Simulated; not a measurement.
Results of a calculation; reference values are marked as such.
Species: Lv. Configuration: [Rn] 5f14 6d10 7s1 7p5 (a chosen configuration; the ground configuration is not known). Code: a radial shooting solver on a logarithmic mesh with Libxc functionals. Model: Dirac Kohn-Sham, LDA (Slater exchange, Perdew-Wang correlation), spin-unpolarised, spherical densities, finite nucleus; open shells are shared between the two j in proportion to 2j + 1; Fermi nuclear charge, rms radius 6.12 fm (estimated from 0.836 A^(1/3) + 0.57 fm).

Unscreened Slater integrals over Kohn-Sham orbitals (eV). Large and small components are both included.

integral           value
F0(7p3/2,7p3/2)   7.6452
F2(7p3/2,7p3/2)   4.1024
F0(7p3/2,7p1/2)   8.7263
G2(7p3/2,7p1/2)   3.6879
F0(7p3/2,7s1/2)   9.0881
G1(7p3/2,7s1/2)   3.5916
F0(7p3/2,6d5/2)   9.4969
F2(7p3/2,6d5/2)   3.0100
G1(7p3/2,6d5/2)   1.1237
G3(7p3/2,6d5/2)  0.94246
F0(7p1/2,7p1/2)   10.704
F0(7p1/2,7s1/2)   11.503
G1(7p1/2,7s1/2)   7.7386
F0(7p1/2,6d5/2)   12.543
G3(7p1/2,6d5/2)   2.9008
F0(7s1/2,7s1/2)   12.560
F0(7s1/2,6d5/2)   14.080
G2(7s1/2,6d5/2)   4.9519
F0(6d5/2,6d5/2)   16.989
F2(6d5/2,6d5/2)   9.1274
F4(6d5/2,6d5/2)   6.1820

Cost: the calculation behind this needed 0.24 s of wall time on one thread (processor not recorded).
